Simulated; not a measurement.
Input (B97M-V/def2-TZVPD):

Input:
```yaml
crystal:
  periodic: [false, false, false]
  atoms:
    - {symbol: Sn, position_ang: [0.00624545, 0.00001533, 0.04778301]}
    - {symbol: H, position_ang: [-0.14809190, -1.26562731, -1.19522083]}
    - {symbol: H, position_ang: [-0.16418077, 1.26486076, -1.19392983]}
basis:
  gaussian:
    orbitals: def2-TZVPD
hamiltonian:
  xc: {name: B97M-V}
output: {forces: true}
```

End of the output:

```
506 factors; their error is unknown
mean field: 0.19 GiB planned
mean field evaluation 1: about -5861.9670 eV, gradient 1.4e1 eV
mean field evaluation 2: about -5862.0177 eV, gradient 1.5e1 eV
mean field evaluation 4: about -5862.9283 eV, gradient 4.3e-1 eV
mean field evaluation 8: about -5862.9232 eV, gradient 1.3e-1 eV
mean field evaluation 16: about -5862.9232 eV, gradient 1.0e-5 eV
mean field -5862.92321708 eV, -215.4584541955 hartree, gradient 1.0e-5 eV, S^2 0.000000; 0 other end points of the search recorded, 0 dependent functions left out
the calculation of the forces begins
reference -5862.92327308 eV, -215.4584562537 hartree; 12, 12 occupied and 62, 62 virtual orbitals, 506 factors
Total energy: -5862.92327308 eV, -215.4584562537 hartree
Atom 0 at     0.006245     0.000015     0.047783 Å, force     0.016880     0.000041     0.129147 eV/Å
Atom 1 at    -0.148092    -1.265627    -1.195221 Å, force    -0.007986    -0.071439    -0.064610 eV/Å
Atom 2 at    -0.164181     1.264861    -1.193930 Å, force    -0.008894     0.071397    -0.064537 eV/Å
Dipole moment:     0.027731     0.000068     0.212165 e Å
```
